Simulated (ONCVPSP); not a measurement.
Scattering properties, ONCV potential for P (Z = 15)

```json
{"Element": "P (Z = 15)", "Generator": "ONCVPSP 4.0.1", "Type": "optimised norm-conserving Vanderbilt (ONCV)", "Functional": "LDA (Perdew-Zunger)", "Relativity": "scalar-relativistic", "Frozen core": "[Ne]", "Valence charge": "5", "Reference configuration": "3s1.75 3p3.25", "Partial waves": "3s: rc 1.45 bohr, ncon 5, nbas 9, qcut 4.9 1/bohr, 2 projectors, debl 2.8 Ha; 3p: rc 1.35 bohr, ncon 4, nbas 7, qcut 6 1/bohr, 2 projectors, debl 3.3 Ha", "Local potential": "polynomial inside 1.20 bohr (lpopt 5, dvloc0 0 Ha)", "Core correction": "Teter function fitted to the true core (icmod 2), fcfact 0.65"}
```

The phase is arctan(r·R′/R) of the radial function R(r), unwrapped; energies in Ha, scanned from -2 to 5 Ha. A pole is an energy at which the radial function vanishes at the test radius. The pseudo phase is shifted by a multiple of π to meet the all-electron one at the reference energy, and phase errors are pseudo minus all-electron; the curves can meet again beyond the range given. Levels narrower than the energy grid can be missing from the lists of poles.

```tsv
channel	radius (bohr)	reference energy (Ha)	poles, all-electron	poles, pseudo	unbroken range about the reference energy with phases within 0.05 rad	phase error 1 Ha above the reference energy (rad)
s	1.47	-0.52	3.12	3.11	below 4.4	-0.001
p	1.37	-0.21	4.46	4.40	the whole range	-0.002
```

Phases in the s channel:

| E (Ha) | all-electron | pseudo |
| --- | --- | --- |
| -1.98 | 0.728 | 0.722 |
| -1.80 | 0.625 | 0.619 |
| -1.62 | 0.497 | 0.493 |
| -1.44 | 0.342 | 0.338 |
| -1.26 | 0.158 | 0.155 |
| -1.08 | -0.049 | -0.050 |
| -0.90 | -0.262 | -0.263 |
| -0.72 | -0.466 | -0.466 |
| -0.54 | -0.645 | -0.645 |
| -0.36 | -0.796 | -0.796 |
| -0.18 | -0.920 | -0.920 |
| 0.00 | -1.020 | -1.020 |
| 0.18 | -1.102 | -1.102 |
| 0.36 | -1.169 | -1.169 |
| 0.54 | -1.225 | -1.226 |
| 0.72 | -1.272 | -1.273 |
| 0.90 | -1.313 | -1.313 |
| 1.08 | -1.348 | -1.348 |
| 1.26 | -1.378 | -1.379 |
| 1.44 | -1.405 | -1.406 |
| 1.62 | -1.430 | -1.430 |
| 1.80 | -1.452 | -1.452 |
| 1.98 | -1.472 | -1.472 |
| 2.16 | -1.490 | -1.490 |
| 2.34 | -1.507 | -1.507 |
| 2.52 | -1.523 | -1.523 |
| 2.70 | -1.538 | -1.538 |
| 2.88 | -1.552 | -1.553 |
| 3.06 | -1.566 | -1.567 |
| 3.24 | -1.579 | -1.581 |
| 3.42 | -1.592 | -1.595 |
| 3.60 | -1.605 | -1.610 |
| 3.78 | -1.618 | -1.625 |
| 3.96 | -1.631 | -1.642 |
| 4.14 | -1.643 | -1.663 |
| 4.32 | -1.656 | -1.688 |
| 4.50 | -1.670 | -1.727 |
| 4.68 | -1.684 | -1.805 |
| 4.86 | -1.698 | -2.119 |

Time and hardware: the ONCVPSP run behind this took 1.7 s (wall time) on one thread (processor not recorded). Command: `oncvpsp.x < P.dat > P.out`.
